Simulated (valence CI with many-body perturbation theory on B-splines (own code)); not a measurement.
Values are calculated unless marked as measured or tabulated.
# Ladder of approximations for Cf26+

Level of theory: relativistic CI+MBPT: four valence electrons over a frozen Dirac-Fock core [Xe] 4f14, radial functions for each j: 9 s, 9 p, 10 d, 8 f, 5 g, 3 h, 1 i, with the one-electron correlation potential Σ1 (screened to all orders), the two-electron term Σ2, the three-electron term Σ3, Breit, model QED; selected single and double excitations, second order for the rest (own B-spline code, finite nucleus).

The last digits are not significant, and no measured levels were compared; by estimate large intervals hold to a few tenths of a per cent, small ones and those within an open d or f shell to about a per cent. Only levels of the ground parity were solved; by the run's estimate the other parity begins above the list, which can be wrong where configurations are misplaced.

Each rung adds one term. CI alone is the Dirac-Coulomb CI over the frozen core; QED comes last and gives the full result, which names the levels. Energies are above (5d3/2^4) J=0 on the same rung, in cm⁻¹.

Levels are named by their leading jj configuration (3d3/2^4 stands for four electrons in 3d with j = 3/2), which in mixed levels can hold well under half, so a name can repeat and another be missing. Letters in brackets count levels of one name in rising energy.

| Level | CI alone |
| --- | --- |
| (5d3/2^3 5d5/2) J=1 | 112446 |
| (5d3/2^3 5d5/2) J=4 | 141184 |
| (5d3/2^3 5d5/2) J=2 | 143348 |
| (5d3/2^3 5d5/2) J=3 | 151030 |
| (5d3/2^2 5d5/2^2) J=0 [a] | 243372 |
| (5d3/2^2 5d5/2^2) J=2 [a] | 245288 |
| (5d3/2^2 5d5/2^2) J=4 [a] | 252420 |
| (5d3/2^2 5d5/2^2) J=3 [a] | 254628 |
| (5d3/2^2 5d5/2^2) J=5 | 266275 |
| (5d3/2^2 5d5/2^2) J=1 | 271271 |
| (5d3/2^2 5d5/2^2) J=6 | 274845 |
| (5d3/2^2 5d5/2^2) J=3 [b] | 280296 |
| (5d3/2^2 5d5/2^2) J=4 [b] | 283340 |
| (5d3/2^2 5d5/2^2) J=2 [b] | 283997 |
| (5d3/2^2 5d5/2^2) J=2 [c] | 307577 |
| (5d3/2^2 5d5/2^2) J=4 [c] | 319431 |

(1) What do these energies become with core correlation, Breit and QED?

(2) How does the ionisation energy move along the ladder, and which term matters most?

## Answers

(1) (5d3/2^3 5d5/2) J=1 113041 (+595); (5d3/2^3 5d5/2) J=4 139245 (-1939); (5d3/2^3 5d5/2) J=2 142395 (-953); (5d3/2^3 5d5/2) J=3 149099 (-1931); (5d3/2^2 5d5/2^2) J=0 [a] 244671 (+1299); (5d3/2^2 5d5/2^2) J=2 [a] 245659 (+371); (5d3/2^2 5d5/2^2) J=4 [a] 251773 (-647); (5d3/2^2 5d5/2^2) J=3 [a] 253780 (-848); (5d3/2^2 5d5/2^2) J=5 263797 (-2478); (5d3/2^2 5d5/2^2) J=1 270873 (-398); (5d3/2^2 5d5/2^2) J=6 271484 (-3361); (5d3/2^2 5d5/2^2) J=3 [b] 278237 (-2059); (5d3/2^2 5d5/2^2) J=4 [b] 280697 (-2643); (5d3/2^2 5d5/2^2) J=2 [b] 282501 (-1496); (5d3/2^2 5d5/2^2) J=2 [c] 307446 (-131); (5d3/2^2 5d5/2^2) J=4 [c] 316190 (-3242).

(2) CI alone 742.74, + Σ1 745.09, + Σ2 746.75, + Σ3 746.76, + Breit 746.23, + QED 746.31 eV. The largest step is Σ1, 2.35 eV. NIST lists 744 ± 4 eV (theoretical).

Time and hardware: the calculation behind this took 2.1 min on one thread of Arm Neoverse V2. The host was shared with other jobs.
